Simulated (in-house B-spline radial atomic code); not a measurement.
# Binding energies in Am⁸⁺

NIST's tabulated ground configuration is [Xe] 4f14 5d10 5f3 6s2 6p4; each binding energy is the energy of the ion with one electron taken from that subshell, relaxed, less that of the parent. Method: Dirac-Hartree-Fock, average of configuration, Fermi nucleus of rms radius 5.9048 fm. Calculated with a radial B-spline atomic code at the basis-set limit. Energies include first-order Breit, QED and recoil terms.

| subshell | X-ray name | binding energy (eV) | -ε (eV) | relaxation (eV) |
| --- | --- | --- | --- | --- |
| 1s | K | 125098 | 126026.3 | 104.1 |
| 2s | L1 | 23941.9 | 24119.2 | 60.9 |
| 3s | M1 | 6270 | 6328.1 | 33.2 |
| 3d3/2 | M4 | 4228.8 | 4272.9 | 35.0 |
| 3d5/2 | M5 | 4024.2 | 4064.3 | 33.8 |
| 4s | N1 | 1756.8 | 1777.0 | 14.0 |
| 4d3/2 | N4 | 1016.7 | 1030.8 | 12.7 |
| 4d5/2 | N5 | 966 | 978.9 | 12.1 |
| 5s | O1 | 499 | 504.9 | 4.4 |
| 5d3/2 | O4 | 245.1 | 248.2 | 3.0 |
| 5d5/2 | O5 | 234.6 | 237.3 | 2.8 |
| 6s | P1 | 162.6 | 163.6 | 0.7 |
| 6p | - | 127.2 | 127.8 | 0.5 |
| 5f | - | 117.3 | 118.7 | 1.5 |

Relaxation = -ε minus the binding energy without Breit, QED and recoil terms.

Task: What does it cost to remove both a 1s and a 5d5/2 electron?

Result: 125360 eV, which is 29.16 eV more than the two single binding energies together.

Task: What does it cost to remove both a 5d5/2 and a 5d3/2 electron?

Result: 503.86 eV, which is 24.22 eV more than the two single binding energies together.

Task: What does it cost to remove both a 4d3/2 and a 6p electron?

Result: 1162.3 eV, which is 18.41 eV more than the two single binding energies together.

Cost: 38 timed runs behind this took 1.6 to 2 s of wall time each (median 1.7 s), on one thread (processor not recorded).
